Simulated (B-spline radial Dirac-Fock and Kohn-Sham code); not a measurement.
## Photoelectron lines of Ac⁷⁺ at 1460 eV

System: Ac⁷⁺ in the configuration [Xe] 4f14 5d10 6s2 6p2.

These are calculated numbers from an atomic code on a B-spline grid; the model is a relativistic central-field model (Hartree-Slater potential of the initial state, Latter tail, multipole expansion of the photon field, Dirac-Fock thresholds). The asymmetry parameter β is from the dipole term alone. Kinetic energies are from the vacuum level. Open shells are spread statistically over j, without multiplet splitting.

The last column is dσ/dΩ = σ/(4π) · [1 + β P₂(cos θ)] at θ = 0° from the polarisation vector of linearly polarised light.

```tsv
subshell	electrons	binding (eV)	kinetic (eV)	σ (kb)	β	dσ/dΩ (kb/sr)
4s	2	1366.3	93.65	28.6	1.57	5.85
4p1/2	2	1211.3	248.7	26.1	0.64	3.41
4p3/2	4	1020.1	439.9	107	0.91	16.2
4d3/2	4	771.0	689.0	151	0.72	20.7
4d5/2	6	735.6	724.4	228	0.98	35.9
4f5/2	6	406.8	1053.2	248	0.95	38.6
4f7/2	8	398.2	1061.8	?	?	?
5s	2	367.3	1092.7	9.90	1.72	2.14
5p1/2	2	306.5	1153.5	9.19	1.43	1.78
5p3/2	4	263.8	1196.2	28.2	1.37	5.31
5d3/2	4	171.7	1288.3	29.0	1.12	4.88
5d5/2	6	165.4	1294.6	42.5	1.29	7.75
6s	2	118.0	1342.0	2.47	1.74	0.537
6p1/2	0.67	100.7	1359.3	0.735	1.51	0.147
6p3/2	1.33	91.61	1368.4	2.22	1.42	0.429
```

**Question.** What are σ and β for 4f7/2?

**Answer.** σ = 317 kb, the largest of all subshells and 26 % of the total, and β = 0.97, which gives dσ/dΩ = 49.6 kb/sr.
